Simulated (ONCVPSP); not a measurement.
# Plane-wave convergence, ONCV potential for Fr (Z = 87)

| Property | Result |
| --- | --- |
| Element | francium |
| Generator | ONCVPSP 4.0.1 |
| Type | optimised norm-conserving Vanderbilt (ONCV) |
| Functional | LDA (Perdew-Zunger) |
| Relativity | fully relativistic |
| Frozen core | [Xe] 4f14 5d10 |
| Valence charge | 9 |
| Reference configuration | 6s2 6p6 7s1 |
| Partial waves | 6s+7s: rc 2.45 bohr, ncon 4, nbas 7, qcut 3.8 1/bohr, 2 projectors; 6p: rc 3.25 bohr, ncon 5, nbas 8, qcut 4.2 1/bohr, 2 projectors, debl 0.5 Ha; d scattering state at 0.08 Ha: rc 2.90 bohr, ncon 3, nbas 6, qcut 3.6 1/bohr, 2 projectors, debl 3.1 Ha; f scattering state at 0.19 Ha: rc 3.40 bohr, ncon 4, nbas 8, qcut 3.4 1/bohr, 2 projectors, debl 1.1 Ha |
| Local potential | polynomial inside 2.00 bohr (lpopt 4, dvloc0 3 Ha) |
| Core correction | Teter function, fcfact 6, rcfact 1.4 |

Open shells are filled in proportion to 2j + 1.

**Question.** For each optimised wave give the share of its norm inside rc, the residual kinetic energy above qcut (Ha) and the cutoffs (Ha) for errors of 10, 1, 0.1 and 0.01 mHa per electron.

**Answer.**

| wave | norm inside rc | residual KE | 10 mHa | 1 mHa | 0.1 mHa | 0.01 mHa |
| --- | --- | --- | --- | --- | --- | --- |
| 6s | 0.880 | 5.3e-04 | 4.8 | 6.9 | 17.7 | 22.9 |
| 7s | 0.038 | 1.6e-04 | 2.1 | 5.7 | 7.7 | 19.3 |
| 6p j=3/2 | 0.864 | 8.9e-06 | 2.2 | 5.4 | 7.2 | 9.5 |
| p projector 2 j=3/2 | 0.106 | 6.5e-06 | 1.8 | 4.7 | 7.0 | 8.9 |
| 6p j=1/2 | 0.937 | 4.8e-06 | 2.8 | 3.8 | 6.2 | 8.4 |
| p projector 2 j=1/2 | 0.106 | 5.3e-06 | 2.3 | 3.4 | 6.2 | 8.5 |
| d projector 1 j=5/2 | 0.354 | 5.7e-06 | 1.9 | 2.7 | 3.8 | 5.9 |
| d projector 2 j=5/2 | 0.190 | 7.5e-03 | 6.1 | 11.1 | 22.2 | 38.2 |
| d projector 1 j=3/2 | 0.382 | 5.4e-06 | 2.0 | 3.0 | 3.8 | 5.3 |
| d projector 2 j=3/2 | 0.196 | 6.1e-03 | 5.9 | 10.6 | 21.9 | 37.9 |
| f projector 1 j=7/2 | 0.263 | 1.4e-03 | 4.4 | 6.1 | 21.2 | 25.1 |
| f projector 2 j=7/2 | 0.377 | 1.5e-01 | 19.0 | 29.0 | 34.5 | 47.5 |
| f projector 1 j=5/2 | 0.276 | 1.6e-03 | 4.5 | 6.9 | 21.4 | 25.9 |
| f projector 2 j=5/2 | 0.380 | 1.6e-01 | 19.5 | 29.1 | 34.8 | 47.8 |

The occupied waves need 6.9 Ha and 18 Ha for 1 and 0.1 mHa. The cutoffs count occupied waves only; projector 2 of the f channel, the hardest unoccupied one, needs 29 Ha at the loose tolerance.

The ONCVPSP run behind this took 7.7 s of wall time on one thread (processor not recorded).
